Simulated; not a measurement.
All-electron atom: Hs VI in [Hg] 5f14 6p5 6d4 (not the ground configuration).

Calculated with a radial shooting solver on a logarithmic mesh with Libxc functionals: scalar-relativistic Kohn-Sham, AM05, spin-polarised, spherical densities, finite nucleus; open shells are filled with parallel spins first (spin-orbit coupling, left out, can overturn this in heavy ions); Fermi nuclear charge, rms radius 5.97 fm (estimated from 0.836 A^(1/3) + 0.57 fm).

Energy parts (eV):
| part | energy |
|---|---|
| total | -1156470.10 |
| kinetic | 1484765.13 |
| electron-nucleus | -3035432.35 |
| Hartree | 410960.39 |
| exchange-correlation | -16763.27 |

Orbitals (lengths in bohr, moments of r in powers of bohr; <r^-3> diverges for s and p1/2):
orbital	occ.	eigenvalue (eV)	<r^-3>	<r^2>
1s up	1	-174069.5	-	0.0001600
1s down	1	-174069.4	-	0.0001600
2s up	1	-34856.16	-	0.002337
2s down	1	-34855.96	-	0.002337
2p up	3	-26882.40	97350	0.002341
2p down	3	-26882.19	97350	0.002341
3s up	1	-9284.482	-	0.01512
3s down	1	-9284.368	-	0.01512
3p up	3	-7144.616	25210	0.01765
3p down	3	-7144.500	25210	0.01765
3d up	5	-5739.780	2337	0.01498
3d down	5	-5739.625	2337	0.01498
4s up	1	-2633.665	-	0.06779
4s down	1	-2633.474	-	0.06779
4p up	3	-1939.925	7193	0.08406
4p down	3	-1939.734	7193	0.08406
4d up	5	-1405.066	625.4	0.09062
4d down	5	-1404.852	625.4	0.09061
4f up	7	-892.8113	146.4	0.08290
4f down	7	-892.6087	146.4	0.08289
5s up	1	-698.5809	-	0.2654
5s down	1	-698.1721	-	0.2654
5p up	3	-469.7623	1998	0.3519
5p down	3	-469.3875	1998	0.3518
5d up	5	-278.6605	150.5	0.4596
5d down	5	-278.2223	150.7	0.4584
5f up	7	-103.4477	23.56	0.7436
5f down	7	-102.4627	23.91	0.7280
6s up	1	-165.2231	-	1.158
6s down	1	-163.2034	-	1.140
6p up	3	-106.5932	374.4	1.769
6p down	2	-103.3055	387.4	1.740
6d up	4	-59.6074	19.32	3.118
6d down	0	-55.5848	19.41	3.187
6f up	0	-27.6354	1.601	8.572
7s up	0	-55.2413	-	5.186
7s down	0	-52.0466	-	5.477
7p up	0	-40.0775	86.01	7.969
7d up	0	-26.5414	4.975	14.21

The highest occupied level is 6d up at -59.607 eV. The density falls to 0.001 e/bohr^3 at r = 3.24 bohr.

The calculation behind this needed 0.46 s of wall time on one thread (processor not recorded).
